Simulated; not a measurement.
The numbers below are computed, except where a source is named.
Species: Pa XXVI. Configuration: [Kr] 4d10 4f14 5s2 5p4.

Code: a radial shooting solver on a logarithmic mesh with Libxc functionals. Model: scalar-relativistic Kohn-Sham, PBE, spin-unpolarised, spherical densities, point nucleus.

Energy parts (eV):
total: -733559.44
kinetic: 861048.84
electron-nucleus: -1813216.38
Hartree: 230535.80
exchange-correlation: -11927.70

Orbitals (lengths in bohr, moments of r in powers of bohr; <r^-3> diverges for s and p1/2):
[
 {"orbital": "1s", "occ.": "2", "eigenvalue (eV)": "-113697.1", "<r^-3>": "-", "<r>": "0.01386"},
 {"orbital": "2s", "occ.": "2", "eigenvalue (eV)": "-21686.69", "<r^-3>": "-", "<r>": "0.05820"},
 {"orbital": "2p", "occ.": "6", "eigenvalue (eV)": "-18178.48", "<r^-3>": "45410", "<r>": "0.05411"},
 {"orbital": "3s", "occ.": "2", "eigenvalue (eV)": "-5916.356", "<r^-3>": "-", "<r>": "0.1501"},
 {"orbital": "3p", "occ.": "6", "eigenvalue (eV)": "-4939.654", "<r^-3>": "10990", "<r>": "0.1541"},
 {"orbital": "3d", "occ.": "10", "eigenvalue (eV)": "-4083.207", "<r^-3>": "1234", "<r>": "0.1400"},
 {"orbital": "4s", "occ.": "2", "eigenvalue (eV)": "-1944.191", "<r^-3>": "-", "<r>": "0.3241"},
 {"orbital": "4p", "occ.": "6", "eigenvalue (eV)": "-1622.976", "<r^-3>": "2913", "<r>": "0.3479"},
 {"orbital": "4d", "occ.": "10", "eigenvalue (eV)": "-1296.676", "<r^-3>": "299.7", "<r>": "0.3595"},
 {"orbital": "4f", "occ.": "14", "eigenvalue (eV)": "-950.0355", "<r^-3>": "67.79", "<r>": "0.3523"},
 {"orbital": "5s", "occ.": "2", "eigenvalue (eV)": "-852.7084", "<r^-3>": "-", "<r>": "0.6400"},
 {"orbital": "5p", "occ.": "4", "eigenvalue (eV)": "-740.8573", "<r^-3>": "855.4", "<r>": "0.6969"}
]

The highest occupied level is 5p at -740.86 eV. Summed over all electrons, <r^2> = 8.120 bohr^2, which gives a Langevin (diamagnetic) susceptibility term of -6.43 x 10^-6 cm^3/mol. The density falls to 0.001 e/bohr^3 at r = 1.54 bohr. For comparison, the ionisation energy in NIST's Atomic Spectra Database is 760 eV (theoretical). In exact Kohn-Sham theory the highest level is minus the ionisation energy, but local and semilocal functionals leave it too shallow, through self-interaction and a potential that decays too fast; potentials with the right tail come closer.

Beside tabulated values, note that spin-unpolarised runs miss the spin-polarisation part of the exchange energy of open shells, and scalar-relativistic runs lack spin-orbit coupling.

Time and hardware: the calculation behind this took 0.15 s of wall time on one thread (processor not recorded).
